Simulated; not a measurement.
One change: `C=C[Si](F)(F)Cl` becomes `F[Si](F)(S)Cl`.

PBE0-D4/def2-TZVP geometries, multiplicity 1. Each molecule was computed in one conformer, which needn't be the lowest.

| property | `C=C[Si](F)(F)Cl` |
| --- | --- |
| HOMO energy (PBE0/def2-TZVPP) / eV | -8.78 |
| size of the dipole moment (B3LYP/def2-TZVPP) / D | 2.41 |
| ideal-gas entropy at 298 K and 1 bar (rigid rotor, harmonic PBE0-D4/def2-TZVP) / J/(mol·K) | 357 |
| LUMO energy (PBE/def2-TZVPP) / eV | -2.19 |
| size of the dipole moment (PBE/def2-TZVPP) / D | 2.31 |
| LUMO energy (B3LYP/def2-TZVPP) / eV | -1.41 |

Q: What does the change do to each property? (Estimate.)

A: The calculation gave: 
```tsv
property	`F[Si](F)(S)Cl`	shift
HOMO energy (PBE0/def2-TZVPP) / eV	-8.42	0.36
size of the dipole moment (B3LYP/def2-TZVPP) / D	1.58	-0.83
ideal-gas entropy at 298 K and 1 bar (rigid rotor, harmonic PBE0-D4/def2-TZVP) / J/(mol·K)	343	-14
LUMO energy (PBE/def2-TZVPP) / eV	-1.20	0.99
size of the dipole moment (PBE/def2-TZVPP) / D	1.51	-0.80
LUMO energy (B3LYP/def2-TZVPP) / eV	-0.48	0.93
```

With PBE0 the HOMO rises by 0.36 eV and the LUMO rises by 0.97 eV, so the gap widens by about 0.61 eV. PBE moves the HOMO by 0.48 eV and ωB97M-V by 0.40 eV. The zero-point energy changes by -86.9 kJ/mol with -9 modes. Dipoles are sizes alone; their direction can turn.

B3LYP here is the variant with VWN-RPA as its local correlation; programs differ in this.

Positive LUMOs are unbound, so they and the gaps depend on the basis.

Wall-clock times of runs on species here (6 to 9 atoms): PBE0-D4/def2-TZVPP single point (2 runs), 2.9 to 3.3 s each; B97M-V/def2-TZVPP single point (2 runs), 7 to 9.5 s each; wB97M-V/def2-TZVPP single point (2 runs), 9.5 to 12 s each; PBE0-D4/def2-TZVP relaxation (2 runs), 34 to 39 s each; PBE0-D4/def2-TZVP vibrational analysis (2 runs), 86 s to 2.5 min each. They ran on 2 to 4 threads (processor not recorded). The program was a development build.
